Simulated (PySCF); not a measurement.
Ground-state electric properties of a mixed set of molecules.

All values: CAM-B3LYP/def2-SVPD (PySCF) at GFN2-xTB geometries, gas phase, one conformer each. Core orbitals are frozen in the response; Δα² is half the sum of the squared differences of the principal polarisabilities.

Question: Rank by polarisability anisotropy Δα, highest first.
A. `[CH2:1]=[C:2]([CH3:3])[Si@@H:4]([F:5])[NH:6][CH3:7]` with C1–C2–Si4–F5 132°, C2–Si4–N6–C7 57°
B. `[CH3:1][SiH2:2][N:3]1[CH2:4][CH:5]([F:6])[CH2:7]1` with C1–Si2–N3–C4 175°, Si2–N3–C4–C5 158°, N3–C4–C5–F6 -124°, C4–C5–C7–N3 8°, Si2–N3–C7–C5 -157°
C. `[SH:1][SiH:2]1[O:3][CH2:4][CH2:5][O:6]1` with H–S1–Si2–O3 96°, S1–Si2–O3–C4 -122°, Si2–O3–C4–C5 -7°, O3–C4–C5–O6 20°, C4–C5–O6–Si2 -24°

Answer: C (3.27 Å³), B (2.66 Å³), A (2.09 Å³).

Question: Rank by dipole moment, highest first.
A. `[CH2:1]=[C:2]([CH3:3])[Si@@H:4]([F:5])[NH:6][CH3:7]` with C1–C2–Si4–F5 132°, C2–Si4–N6–C7 57°
B. `[CH3:1][SiH2:2][N:3]1[CH2:4][CH:5]([F:6])[CH2:7]1` with C1–Si2–N3–C4 175°, Si2–N3–C4–C5 158°, N3–C4–C5–F6 -124°, C4–C5–C7–N3 8°, Si2–N3–C7–C5 -157°
C. `[SH:1][SiH:2]1[O:3][CH2:4][CH2:5][O:6]1` with H–S1–Si2–O3 96°, S1–Si2–O3–C4 -122°, Si2–O3–C4–C5 -7°, O3–C4–C5–O6 20°, C4–C5–O6–Si2 -24°

Answer: C (2.31 D), A (2.14 D), B (1.43 D).

Question: Rank by mean static polarisability, lowest first.
A. `[SiH]1(OCCO1)S`
B. `C[SiH2]N1CC(F)C1`
C. `C=CC[SiH2]S`

Answer: A (10.60 Å³), B (11.84 Å³), C (12.40 Å³).

All values together:

```
            SMILES    formula  μ (D)  HOMO (eV)  LUMO (eV)  α (Å³)  Δα (Å³)  electrons  α per electron (Å³)
C=C(C)[Si@@H](F)NC  C4H10FNSi   2.14      -8.40       0.73   11.92     2.09         64                0.186
       C=CC[SiH2]S    C3H8SSi   2.02      -8.45       0.79   12.40     3.20         56                0.221
      S[SiH]1OCCO1  C2H6O2SSi   2.31      -9.05       0.88   10.60     3.27         64                0.166
  C[SiH2]N1CC(F)C1  C4H10FNSi   1.43      -7.89       1.19   11.84     2.66         64                0.185
```

Conformers: `[CH2:1]=[C:2]([CH3:3])[Si@@H:4]([F:5])[NH:6][CH3:7]` with C1–C2–Si4–F5 132°, C2–Si4–N6–C7 57°; `[CH2:1]=[CH:2][CH2:3][SiH2:4][SH:5]` with C1–C2–C3–Si4 -102°, C2–C3–Si4–S5 59°, C3–Si4–S5–H -25°; `[SH:1][SiH:2]1[O:3][CH2:4][CH2:5][O:6]1` with H–S1–Si2–O3 96°, S1–Si2–O3–C4 -122°, Si2–O3–C4–C5 -7°, O3–C4–C5–O6 20°, C4–C5–O6–Si2 -24°; `[CH3:1][SiH2:2][N:3]1[CH2:4][CH:5]([F:6])[CH2:7]1` with C1–Si2–N3–C4 175°, Si2–N3–C4–C5 158°, N3–C4–C5–F6 -124°, C4–C5–C7–N3 8°, Si2–N3–C7–C5 -157°.

Timing: 4 timed runs behind this (TDDFT CAM-B3LYP/def2-SVPD; inputs of 12 to 17 atoms) took 22 s to 2.3 min of wall time each, on one thread of various Arm Neoverse and Intel Xeon processors. The hosts were shared, so the times are rough.
